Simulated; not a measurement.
Series: H-ended zinc-blende InP [110] rods of face-fused cages. Isolated molecules, 0 K electronic values unless said otherwise. Each species was relaxed from one start; no search for lower structures was made at this level. In the def2 sets, heavy atoms carry core potentials. All members: neutral, multiplicity 1. Level: PBE-D3(BJ)/def2-SVP.  The ionisation energy is E(N − 1 electrons) − E(N electrons) at the parent's geometry.

| species | n (atoms other than H) | 1/n | vertical ionisation energy (Delta-SCF) (eV) |
|---|---|---|---|
| In23P23H52 rod of 10 cages | 46 | 0.0217 | 5.74 |
| In19P19H44 rod of 8 cages | 38 | 0.0263 | 5.99 |
| In15P15H36 rod of 6 cages | 30 | 0.0333 | 6.30 |
| In11P11H28 rod of 4 cages | 22 | 0.0455 | withheld |
| In7P7H20 rod of 2 cages | 14 | 0.0714 | 7.41 |

Q: Fit vertical ionisation energy (Delta-SCF) = a + b·x to the 4 complete rows by least squares, with x = 1/n. Give a, b and the rms residual, and predict the withheld value.

A: Means of the 4 rows: x̄ = 0.038175, ȳ = 6.36 eV. Σ(x − x̄)² = 0.0015401 and Σ(x − x̄)(y − ȳ) = 0.049787, so b = 32.327 and a = ȳ − b·x̄ = 5.126 eV. The rms residual is 0.067 eV. At x = 0.0455 the line gives 6.60 eV. The run for In11P11H28 rod of 4 cages gave 6.73 eV, so the line is off by 0.13 eV, within twice the rms residual.

Codes: unnamed code.
